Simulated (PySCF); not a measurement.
Structure with atom numbers: `[CH2:1]=[CH:2][Si@@H:3]([N:4]=[CH2:5])[N:6]([SiH3:7])[SiH3:8]`. Hydrogens are named by the atom that carries them. Ha(C1), Ha(C5) are cis to Si3; Hb(C1), Hb(C5) are trans to Si3.

[PySCF 2.14.0 with density-fitted response routines: PBE0/pcSseg-1 with gauge-including orbitals; GFN2-xTB geometry; one conformer; non-relativistic; rapidly exchanging positions averaged; no solvent]

Scale: ¹³C (σ = 186.93 ppm) and ¹H (σ = 31.72 ppm) and ²⁹Si (σ = 349.16 ppm) vs TMS; ¹⁵N (σ = 267.73 ppm) vs NH3 (reference shieldings calculated alike).

```csv
atoms,nucleus,count,Hirshfeld charge,δ (ppm)
C2,¹³C,1,-0.14,138.0
Si3,²⁹Si,1,0.40,-32.5
N6,¹⁵N,1,-0.35,-5.3
N4,¹⁵N,1,-0.23,422.0
Si7/Si8,²⁹Si,2,0.34,?
H(Si7)/H(Si8),¹H,6,-0.08,?
C1,¹³C,1,-0.07,?
H(C2),¹H,1,0.04,6.48
H(Si3),¹H,1,-0.08,?
Ha(C5),¹H,1,0.04,8.83
Ha(C1),¹H,1,0.04,6.54
Hb(C1),¹H,1,0.05,6.73
Hb(C5),¹H,1,0.05,8.79
C5,¹³C,1,0.03,172.8
```

Fill in the missing shifts.

## Answers


- C1: 147.1 ppm, terminal =CH2 carbon; an sp2 carbon of a C=C bond
- H(Si3): 5.54 ppm, hydrogen on a silicon bonded to C, 2 N
- H(Si7)/H(Si8): 4.73 ppm, hydrogen on a silicon bonded to N
- Si7/Si8: -53.3 ppm, silicon bonded to N, 3 H

Shifts are as computed. Against solution values, carbons near 30 ppm lie about +3 ppm off and those near 130 ppm about +5 ppm. Of 1211 compounds with measured shifts, 218 miss one by over three times the rms of a fit or turn the order of signals round; such compounds aren't used in these exercises. Experimental scales use liquid or dissolved standards, which lie at an offset from isolated NH3 (liquid NH3: subtract about 20 ppm). Unscaled 15N shifts of sp2 nitrogen come out 20 to 40 ppm too high even then.

Run time: the PBE0/pcSseg-1 NMR shielding run behind this (20 atoms in its input) took 53 s (wall time) on one thread of Intel Xeon Platinum 8488C, with a peak memory of 1 GiB. The host was shared, so the time is rough.
